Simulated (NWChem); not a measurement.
```json
[
 {"": "A", "SMILES": "CC(OB)=O", "formula": "C2H5BO2", "geometry optimised at": "PBE0/def2-SVP"},
 {"": "B", "SMILES": "C=CB(O)O", "formula": "C2H5BO2", "geometry optimised at": "PBE0/def2-SVP"},
 {"": "C", "SMILES": "C(=O)B(C)O", "formula": "C2H5BO2", "geometry optimised at": "PBE0/def2-SVP"},
 {"": "D", "SMILES": "C1OB(C)O1", "formula": "C2H5BO2", "geometry optimised at": "PBE0/def2-SVP"}
]
```

Q: Rank by dipole moment, lowest first, as NWChem gives it at BLYP/def2-TZVP. Flexible species stand in one conformer each, which need not be the lowest.

A: D (0.26 D), B (1.26 D), C (1.65 D), A (2.28 D)
